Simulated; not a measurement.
Two isomers of CH5ClGeS: A = `C[S][GeH2][Cl]`, B = `[CH3][GeH]([SH])[Cl]`.

Gas-phase electronic energies from the program, PBE0-D4/def2-TZVP geometries. CCSD(T)/CBS adds triple-zeta CCSD(T) − MP2 to the extrapolated MP2 energy (def2 sets, frozen cores). Functionals use def2-TZVPP. For Ge outer-core shells are correlated without core-valence functions, which leaves a few kJ/mol of doubt a bond. Scalar relativity is left out up to krypton. One conformer a species, not always the lowest.

Problem. Which isomer does CCSD(T)/CBS put lower? Give the gap. (Estimate.)

Solution. The program gave: B, by 54.0 kJ/mol.

Problem. Give E(B) − E(A) in kJ/mol with HF/def2-TZVPP, ωB97M-V, r2SCAN-D4, MP2/def2-TZVPP, CCSD(T)/def2-SVP, BLYP-D4, CCSD/def2-TZVPP. (Estimate.)

Solution. The program gave: HF/def2-TZVPP -51.8, ωB97M-V -52.8, r2SCAN-D4 -52.3, MP2/def2-TZVPP -58.7, CCSD(T)/def2-SVP -51.2, BLYP-D4 -48.0, CCSD/def2-TZVPP -57.5. None reverses the order clearly.

Problem. Does the order hold for the free energy at 298.15 K (harmonic terms from PBE0-D4)? (Estimate.)

Solution. Computed: Yes: G(B) − G(A) = -56.0 kJ/mol, for one conformer each.

Largest T1 diagnostic: 0.010.

Leaving LDA and LC-ωPBE aside and taking each functional with its dispersion term where it has one, the values, not all of them listed here, spread over 8.3 kJ/mol, from PBE-QIDH to revPBE-D4. In def2-TZVPP, CCSD(T) changes the Hartree–Fock value by −5.2 kJ/mol (the triples alone add +0.5 kJ/mol) and MP2 changes it by −6.9 kJ/mol.

Wall times of runs on species here (9 atoms): revPBE-D4/def2-TZVPP single point (2 runs), 2.2 to 3 s each on 2 to 4 threads; PBE0-D4/def2-TZVP vibrational analysis (2 runs), 33 s to 2.1 min each on 2 to 4 threads, plus one NVIDIA H100 GPU for one of the runs. The processor was AMD EPYC 7R13 (where recorded). Some hosts and some GPUs were shared, so the times are rough. The program was a development build.
